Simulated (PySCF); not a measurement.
Isomers of C2H9NO2Si2.

All values: PBE0/pcSseg-1 (PySCF) at PBE0-D3(BJ)/def2-SVP geometries, gas phase, one conformer each.

**Question.** Rank by the highest Hirshfeld charge on any atom, highest value first.
A. `[CH3:1][C:2](=[O:3])[O:4][SiH2:5][NH:6][SiH3:7]` with C1–C2–O4–Si5 179°, C2–O4–Si5–N6 -179°, O4–Si5–N6–Si7 83°
B. `[CH3:1][C:2](=[O:3])[NH:4][SiH2:5][O:6][SiH3:7]` with C1–C2–N4–Si5 -179°, C2–N4–Si5–O6 179°, N4–Si5–O6–Si7 172°
C. `[CH3:1][O:2][C:3](=[O:4])[SiH2:5][SiH2:6][NH2:7]` with C1–O2–C3–O4 0°, O2–C3–Si5–Si6 -101°, C3–Si5–Si6–N7 -170°, Si5–Si6–N7–H -165° and 56°
D. `[SiH3:1][NH:2][SiH:3]1[O:4][CH2:5][CH2:6][O:7]1` with Si1–N2–Si3–O4 -27°, N2–Si3–O4–C5 132°, Si3–O4–C5–C6 -25°, O4–C5–C6–O7 33°, C5–C6–O7–Si3 -26°

**Answer.** D (+0.482 e), B (+0.429 e), A (+0.417 e), C (+0.283 e).

**Question.** Rank by the lowest IAO charge on any atom, lowest value first.
A. `[CH3:1][O:2][C:3](=[O:4])[SiH2:5][SiH2:6][NH2:7]` with C1–O2–C3–O4 0°, O2–C3–Si5–Si6 -101°, C3–Si5–Si6–N7 -170°, Si5–Si6–N7–H -165° and 56°
B. `[CH3:1][C:2](=[O:3])[O:4][SiH2:5][NH:6][SiH3:7]` with C1–C2–O4–Si5 179°, C2–O4–Si5–N6 -179°, O4–Si5–N6–Si7 83°
C. `[CH3:1][C:2](=[O:3])[NH:4][SiH2:5][O:6][SiH3:7]` with C1–C2–N4–Si5 -179°, C2–N4–Si5–O6 179°, N4–Si5–O6–Si7 172°
D. `[SiH3:1][NH:2][SiH:3]1[O:4][CH2:5][CH2:6][O:7]1` with Si1–N2–Si3–O4 -27°, N2–Si3–O4–C5 132°, Si3–O4–C5–C6 -25°, O4–C5–C6–O7 33°, C5–C6–O7–Si3 -26°

**Answer.** D (-0.941 e), B (-0.926 e), C (-0.877 e), A (-0.829 e).

All values together:

```csv
SMILES,μ (D),HOMO (eV),LUMO (eV),lowest IAO charge (e),highest IAO charge (e),lowest Hirshfeld charge (e),highest Hirshfeld charge (e)
CC(=O)N[SiH2]O[SiH3],3.19,-7.69,0.21,-0.877 (O),+1.105 (Si),-0.314 (O),+0.429 (Si)
COC(=O)[SiH2][SiH2]N,1.50,-7.32,-0.57,-0.829 (N),+0.617 (Si),-0.316 (N),+0.283 (Si)
CC(=O)O[SiH2]N[SiH3],2.37,-7.78,0.15,-0.926 (N),+1.056 (Si),-0.324 (N),+0.417 (Si)
[SiH3]N[SiH]1OCCO1,0.27,-7.67,0.53,-0.941 (N),+1.354 (Si),-0.326 (N),+0.482 (Si)
```

Conformers: `[CH3:1][C:2](=[O:3])[NH:4][SiH2:5][O:6][SiH3:7]` with C1–C2–N4–Si5 -179°, C2–N4–Si5–O6 179°, N4–Si5–O6–Si7 172°; `[CH3:1][O:2][C:3](=[O:4])[SiH2:5][SiH2:6][NH2:7]` with C1–O2–C3–O4 0°, O2–C3–Si5–Si6 -101°, C3–Si5–Si6–N7 -170°, Si5–Si6–N7–H -165° and 56°; `[CH3:1][C:2](=[O:3])[O:4][SiH2:5][NH:6][SiH3:7]` with C1–C2–O4–Si5 179°, C2–O4–Si5–N6 -179°, O4–Si5–N6–Si7 83°; `[SiH3:1][NH:2][SiH:3]1[O:4][CH2:5][CH2:6][O:7]1` with Si1–N2–Si3–O4 -27°, N2–Si3–O4–C5 132°, Si3–O4–C5–C6 -25°, O4–C5–C6–O7 33°, C5–C6–O7–Si3 -26°.

Cost: 4 timed runs behind this (PBE0/pcSseg-1 NMR shielding; inputs of 16 atoms) needed 31 to 83 s of wall time each, on one thread of various AMD EPYC, Arm Neoverse and Intel Xeon processors. The hosts were shared with other jobs.
